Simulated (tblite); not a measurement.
Species: C5H4AlClO2.
Bonds: C1–C2 (triple), C2–C3, C3–C4 (double), C4–Cl5, C4–O6, O6–Al7, Al7–O8, O8–C9 (double), C3–C9. Hydrogens: H10 on C1; H11, H12 on Al7; H13 on C9.
Bond orders are those of one Lewis drawing.

Computed with GFN2-xTB (tblite), gas phase: L-BFGS steps from a force-field or distance-geometry start until the largest atomic force falls under 0.01 eV/Å.

Step 1: E = -721.3032 eV
```
atom  x, y, z in Å  |  force x, y, z in eV/Å
C1      2.9713   -1.3048   -0.4730    4.766  -2.155  -0.822
C2      1.9215   -0.8331   -0.2968   -4.923   2.133   0.797
C3      0.6031   -0.2669   -0.0913   -0.150   0.335   0.329
C4      0.3333    0.5244    1.0903   -0.075  -0.812  -1.213
Cl5     1.6494    0.7244    2.2431   -0.750  -0.022  -0.540
O6     -0.7968    1.0503    1.3400    0.652  -0.545  -0.638
Al7    -2.3157    0.9690    0.2631   -1.087   0.375   0.130
O8     -1.5883   -0.0836   -1.0899   -0.587   0.789   1.014
C9     -0.4113   -0.4951   -1.0803    1.996  -0.466   0.369
H10     3.9432   -1.7439   -0.6411   -0.912   0.437   0.178
H11    -3.4928    0.1941    0.9789    0.543  -0.036  -0.098
H12    -2.7015    2.3844   -0.3016    0.419  -0.254   0.045
H13    -0.1199   -1.1187   -1.9592    0.109   0.223   0.448
```

Step 2: E = -721.1902 eV
```
atom  x, y, z in Å  |  force x, y, z in eV/Å
C1      3.0096   -1.3223   -0.4799   -5.575   2.491   0.929
C2      1.8762   -0.8138   -0.2889    5.032  -2.297  -0.858
C3      0.5959   -0.2727   -0.1089   -0.107   1.005   1.574
C4      0.3048    0.5340    1.0952    3.522  -2.691  -2.438
Cl5     1.6316    0.7232    2.2290   -0.376   0.016  -0.227
O6     -0.7577    1.0253    1.3180   -3.467   1.495   0.488
Al7    -2.3388    0.9808    0.2725   -0.716  -0.076  -0.488
O8     -1.5838   -0.0762   -1.0741   -0.295   0.835   1.276
C9     -0.3859   -0.4898   -1.0567    0.386  -0.786  -1.130
H10     3.9336   -1.7392   -0.6393    0.805  -0.334  -0.108
H11    -3.4814    0.1931    0.9749    0.380  -0.061   0.105
H12    -2.6931    2.3776   -0.3019    0.361  -0.038   0.101
H13    -0.1154   -1.1196   -1.9578    0.050   0.441   0.774
```

Step 3: E = -721.5504 eV
```
atom  x, y, z in Å  |  force x, y, z in eV/Å
C1      2.9899   -1.3135   -0.4766   -1.467   0.647   0.234
C2      1.8939   -0.8221   -0.2922    1.219  -0.578  -0.194
C3      0.5967   -0.2625   -0.0913    0.383  -0.028   0.102
C4      0.3358    0.5092    1.0712   -0.599  -0.043  -0.311
Cl5     1.6307    0.7236    2.2291   -0.529  -0.050  -0.434
O6     -0.7885    1.0397    1.3245    0.539  -0.491  -0.574
Al7    -2.3421    0.9787    0.2671   -0.560   0.122  -0.063
O8     -1.5905   -0.0688   -1.0653    0.989   0.151   0.881
C9     -0.3802   -0.4992   -1.0693   -0.664   0.194  -0.099
H10     3.9365   -1.7403   -0.6396   -0.075   0.054   0.030
H11    -3.4796    0.1929    0.9763    0.318  -0.095   0.037
H12    -2.6911    2.3781   -0.3009    0.307  -0.053   0.021
H13    -0.1159   -1.1153   -1.9508    0.138   0.171   0.371
```

Step 4: E = -721.6161 eV
```
atom  x, y, z in Å  |  force x, y, z in eV/Å
C1      2.9783   -1.3085   -0.4749    0.859  -0.395  -0.157
C2      1.9011   -0.8260   -0.2933   -0.909   0.391   0.182
C3      0.6020   -0.2614   -0.0879    0.272  -0.318  -0.427
C4      0.3288    0.5047    1.0617   -0.006  -0.175  -0.235
Cl5     1.6205    0.7228    2.2210   -0.378  -0.033  -0.305
O6     -0.7807    1.0318    1.3145   -0.251  -0.147  -0.432
Al7    -2.3539    0.9815    0.2663   -0.313   0.081  -0.026
O8     -1.5776   -0.0638   -1.0486    0.294   0.310   0.734
C9     -0.3843   -0.4981   -1.0705    0.185   0.156   0.344
H10     3.9333   -1.7385   -0.6387   -0.357   0.177   0.074
H11    -3.4731    0.1913    0.9767    0.222  -0.132   0.072
H12    -2.6852    2.3766   -0.3004    0.260   0.014  -0.009
H13    -0.1136   -1.1118   -1.9436    0.121   0.070   0.188
```

**Question.** Estimate the geometry and energy of step 5. (The exact step hangs on the optimiser's Hessian estimate; all steps are aligned on step 4, rigid shifts and turns removed.)

**Answer.** E = -721.6728 eV, largest force 0.921 eV/Å
```
atom  x, y, z in Å  |  force x, y, z in eV/Å
C1      2.9752   -1.3075   -0.4748    0.826  -0.379  -0.151
C2      1.8986   -0.8258   -0.2923   -0.661   0.279   0.118
C3      0.6082   -0.2659   -0.0941    0.149  -0.206  -0.266
C4      0.3263    0.4969    1.0503   -0.018  -0.064  -0.116
Cl5     1.6052    0.7216    2.2088   -0.216  -0.016  -0.165
O6     -0.7810    1.0238    1.2991   -0.403  -0.063  -0.353
Al7    -2.3702    0.9860    0.2660   -0.003   0.006  -0.029
O8     -1.5640   -0.0538   -1.0225   -0.123   0.348   0.546
C9     -0.3808   -0.4945   -1.0634    0.340  -0.008   0.166
H10     3.9265   -1.7348   -0.6371   -0.206   0.109   0.051
H11    -3.4635    0.1879    0.9777    0.079  -0.180   0.131
H12    -2.6756    2.3750   -0.3002    0.188   0.119  -0.044
H13    -0.1093   -1.1083   -1.9351    0.048   0.054   0.110
```

The energy changes by -0.0567 eV. The first-order estimate −F·Δx gives -0.0728 eV and the mean of the old and new forces, exact on a quadratic surface, -0.0566 eV. The step makes an angle of 47° with the force vector and moves no atom by more than 0.031 Å.

The cost below is that of the whole relaxation. The run took 0.57 s on one thread, Arm Neoverse N1 (aarch64), shared host.
